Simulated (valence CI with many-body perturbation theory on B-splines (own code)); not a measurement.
**E1 transitions of Cm82+**

Level of theory: relativistic CI+MBPT: four valence electrons over a frozen Dirac-Fock core [Ne], a basis of 11 s, 11 p, 9 d, 7 f, 5 g, 2 h, 1 i functions for each j, with the one-electron correlation potential Σ1 (screened to all orders), the two-electron term Σ2, the three-electron term Σ3, Breit, model QED; selected single and double excitations, second order for the rest (own B-spline code, finite nucleus).

The last digits are not significant, and no measured levels were compared; by estimate large intervals hold to a few tenths of a per cent, small ones and those within an open d or f shell to about a per cent.

Lines 51 to 100 of 279 in falling wavelength, among levels below 3595.0 eV, chosen from the strongest by gf and those to the six lowest levels. Wavelengths and rates use the calculated energies. Electric multipoles are in the length gauge, E1 and E2 with the static RPA response of the core. Weak lines are less certain than strong ones. Lines between different terms over intervals too small for the method are left out, as are lines whose strength nearly cancels. The highest levels of a list are the least certain.

Levels are named by their leading jj configuration (3d3/2^4 stands for four electrons in 3d with j = 3/2), which in mixed levels can hold well under half, so a name can repeat and another be missing. Letters in brackets count levels of one name in rising energy.

```csv
λ vac (nm),Upper,Lower,A (s⁻¹),S (a.u.)
4.211,(3s^2 3p1/2 3d3/2) J=2,(3s^2 3p1/2 3p3/2) J=2,2.27e+10,4.19e-03
4.192,(3s 3p1/2^2 3p3/2) J=1,(3s^2 3p1/2 3p3/2) J=1,3.29e+10,3.58e-03
4.183,(3s 3p1/2 3d3/2^2) J=2 [a],(3s 3p1/2 3p3/2 3d3/2) J=3 [a],4.81e+10,8.69e-03
4.171,(3s 3p1/2 3p3/2 3d5/2) J=4 [c],(3s^2 3p3/2 3d5/2) J=4,3.62e+10,1.17e-02
4.144,(3s 3p1/2 3p3/2 3d3/2) J=2 [d],(3s^2 3p3/2 3d3/2) J=3,5.88e+10,1.03e-02
4.094,(3p1/2^2 3p3/2^2) J=2,(3s 3p1/2 3p3/2^2) J=3,1.34e+11,2.27e-02
4.088,(3s 3p1/2 3d3/2^2) J=3,(3s 3p1/2 3p3/2 3d3/2) J=4,1.12e+11,2.65e-02
4.048,(3s^2 3p1/2 3d3/2) J=2,(3s^2 3p1/2 3p3/2) J=1,1.17e+08,1.91e-05
4.046,(3s 3p1/2 3d3/2^2) J=2 [b],(3p1/2^2 3p3/2^2) J=2,3.63e+10,5.93e-03
3.989,(3p1/2^2 3p3/2 3d3/2) J=1,(3p1/2^2 3p3/2^2) J=2,1.39e+11,1.31e-02
3.960,(3s 3p1/2^2 3d3/2) J=1,(3s 3p1/2^2 3p3/2) J=2,1.32e+10,1.21e-03
3.826,(3s 3p1/2^2 3d3/2) J=2,(3s 3p1/2^2 3p3/2) J=2,1.62e+10,2.24e-03
3.805,(3p1/2^2 3p3/2 3d3/2) J=3,(3s 3p1/2 3p3/2 3d3/2) J=4,4.10e+10,7.81e-03
3.774,(3s 3p1/2 3d3/2^2) J=2 [b],(3s 3p1/2 3p3/2 3d3/2) J=3 [a],5.16e+10,6.85e-03
3.387,(3s^2 3p1/2 3d3/2) J=1,(3s^2 3p1/2 3p3/2) J=2,2.07e+10,1.19e-03
3.281,(3s^2 3p1/2 3d3/2) J=1,(3s^2 3p1/2 3p3/2) J=1,2.30e+09,1.20e-04
2.457,(3s 3p1/2 3p3/2 3d5/2) J=2 [b],(3s^2 3p3/2 3d3/2) J=2,7.17e+10,2.62e-03
2.424,(3s 3p1/2^2 3d5/2) J=2,(3s^2 3p1/2 3d3/2) J=1,1.22e+11,4.29e-03
2.399,(3s 3p1/2 3p3/2 3d5/2) J=4 [b],(3s^2 3p3/2 3d3/2) J=3,5.33e+10,3.27e-03
2.303,(3s 3p1/2 3p3/2 3d5/2) J=3 [d],(3s^2 3p3/2 3d3/2) J=2,5.45e+10,2.30e-03
2.274,(3s 3p1/2 3p3/2 3d5/2) J=1 [a],(3s 3p1/2 3p3/2^2) J=1 [b],1.49e+11,2.60e-03
2.203,(3s 3p1/2^2 3d5/2) J=3,(3s^2 3p1/2 3d3/2) J=2,1.31e+10,4.85e-04
2.181,(3s 3p1/2 3p3/2 3d5/2) J=1 [b],(3s 3p1/2 3p3/2^2) J=1 [b],1.54e+11,2.37e-03
2.147,(3s 3p1/2 3p3/2 3d5/2) J=2 [b],(3s 3p1/2 3p3/2^2) J=2 [b],3.15e+11,7.69e-03
2.127,(3s 3p1/2^2 3d5/2) J=2,(3s^2 3p1/2 3d3/2) J=2,1.97e+08,4.69e-06
2.116,(3s 3p1/2 3p3/2 3d5/2) J=3 [c],(3s 3p1/2 3p3/2^2) J=2 [b],1.74e+11,5.69e-03
2.114,(3s 3p1/2 3p3/2 3d5/2) J=1 [c],(3s 3p1/2 3p3/2^2) J=1 [b],3.51e+11,4.91e-03
2.111,(3s 3p1/2 3p3/2 3d5/2) J=1 [a],(3s 3p1/2 3p3/2^2) J=0,3.10e+11,4.32e-03
2.110,(3s^2 3p3/2 3d5/2) J=2,(3s^2 3p3/2^2) J=2,7.67e+11,1.78e-02
2.109,(3s^2 3d3/2 3d5/2) J=3,(3s^2 3p3/2 3d3/2) J=2,1.04e+12,3.36e-02
2.102,(3s 3p1/2 3p3/2 3d5/2) J=0,(3s 3p1/2 3p3/2^2) J=1 [b],1.24e+12,5.67e-03
2.092,(3s^2 3p1/2 3d5/2) J=2,(3s^2 3p1/2 3p3/2) J=2,1.56e+11,3.54e-03
2.089,(3s 3p1/2^2 3d5/2) J=2,(3s 3p1/2^2 3p3/2) J=1,7.30e+11,1.64e-02
2.083,(3s 3p1/2 3p3/2 3d5/2) J=3 [b],(3s 3p1/2 3p3/2^2) J=3,8.11e+11,2.53e-02
2.081,(3s 3p1/2 3p3/2 3d5/2) J=2 [a],(3s 3p1/2 3p3/2^2) J=2 [a],7.50e+11,1.67e-02
2.080,(3s^2 3p1/2 3d5/2) J=3,(3s^2 3p1/2 3p3/2) J=2,1.02e+12,3.18e-02
2.064,(3s^2 3d3/2 3d5/2) J=2,(3s^2 3p3/2 3d3/2) J=2,4.69e+11,1.02e-02
2.062,(3s 3p1/2 3p3/2 3d5/2) J=4 [b],(3s 3p1/2 3p3/2^2) J=3,7.10e+11,2.76e-02
2.061,(3s 3p1/2 3p3/2 3d5/2) J=2 [d],(3s 3p1/2 3p3/2^2) J=1 [b],1.35e+12,2.90e-02
2.059,(3s^2 3p3/2 3d5/2) J=1,(3s^2 3p3/2^2) J=0,1.23e+12,1.59e-02
2.056,(3s^2 3d3/2 3d5/2) J=2,(3s^2 3p3/2 3d3/2) J=1,8.38e+11,1.80e-02
2.051,(3s^2 3p1/2 3d5/2) J=2,(3s^2 3p1/2 3p3/2) J=1,1.15e+12,2.45e-02
2.050,(3s 3p1/2^2 3d5/2) J=3,(3s 3p1/2^2 3p3/2) J=2,9.62e+11,2.86e-02
2.048,(3s^2 3d3/2 3d5/2) J=3,(3s^2 3p3/2 3d3/2) J=3,1.50e+11,4.46e-03
2.046,(3s 3p1/2 3p3/2 3d5/2) J=2 [c],(3s 3p1/2 3p3/2^2) J=1 [a],1.17e+12,2.47e-02
2.044,(3s 3p1/2 3p3/2 3d5/2) J=2 [b],(3s 3p1/2 3p3/2^2) J=3,2.67e+11,5.64e-03
2.044,(3s 3p1/2 3p3/2 3d5/2) J=1 [c],(3s 3p1/2 3p3/2^2) J=1 [a],8.48e+11,1.07e-02
2.038,(3s 3p1/2 3p3/2 3d5/2) J=3 [a],(3s 3p1/2 3p3/2^2) J=2 [a],1.49e+12,4.36e-02
2.036,(3s^2 3d3/2 3d5/2) J=1,(3s^2 3p3/2 3d3/2) J=0,6.36e+11,7.95e-03
2.035,(3s^2 3d3/2 3d5/2) J=1,(3s^2 3p3/2 3d3/2) J=1,5.88e+11,7.33e-03
```

Run time: the run behind this took 3.8 min of wall time on one thread of Arm Neoverse V1. The host was shared, so the time is rough.
